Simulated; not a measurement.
System: AlP, charge 0, triplet. AlP (SMILES [Al]=[P], triplet).
B3LYP-D3(BJ)/def2-TZVP minimum from the program:
```
Al
P 1 2.2229
```
Charge 0, spin multiplicity 3. This bond length is that of the low-lying ³Π state; the ³Σ⁻ ground state, slightly lower and with a longer bond, is not the minimum used here.

Atomisation energy term by term, kcal/mol (programs: the program). Open shells are spin-unrestricted; no spin-orbit coupling. Correlated methods leave the cores frozen. Rows without X2C or -DK are non-relativistic. CBS(X,Y): correlation extrapolated as X^-3, Hartree-Fock from the larger set (Q,5: extrapolated as (X+1)exp(-9√X)). A bracket is a step between two methods taken in the basis named. 'core' is core correlation in cc-pwCVTZ (1s frozen past Ne), 'X2C' scalar relativity in cc-pVTZ-DK, both at CCSD(T). Where a partner has so few electrons that a lower coupled-cluster level is exact, that level stands in. The UHF reference of AlP ([Al]=[P], triplet) is spin-contaminated (<S^2> up to 0.08 over the pure value in the sets run). The determinant of AlP ([Al]=[P], triplet) is a saddle point of the SCF energy; a lower one exists, which strains HF and MP2.

| term | basis | kcal/mol |
|---|---|---|
| Hartree-Fock | CBS(cc-pV(Q+d)Z,cc-pV(5+d)Z) | 17.15 |
| CCSD correlation | CBS(cc-pV(Q+d)Z,cc-pV(5+d)Z) | 29.19 |
| (T) | CBS(cc-pV(Q+d)Z,cc-pV(5+d)Z) | 5.11 |
| CCSDT(Q) - CCSD(T) | cc-pV(Q+d)Z | 1.03 |
| CCSDTQ - CCSDT(Q) | cc-pV(D+d)Z | -0.08 |
| core correlation | cc-pwCVTZ | 0.22 |
| scalar relativity | X2C, cc-pVTZ-DK | -0.22 |
| minus zero-point energy | B3LYP-D3(BJ)/def2-TZVP, harmonic | -0.65 |
| sum: D0 |  | 51.7 |

The step beyond CCSD(T) by other levels: CCSDTQ in cc-pV(D+d)Z 1.17; CCSDT(Q) in cc-pV(D+d)Z 1.25; CCSDT(Q) in cc-pV(T+d)Z 1.03 kcal/mol.
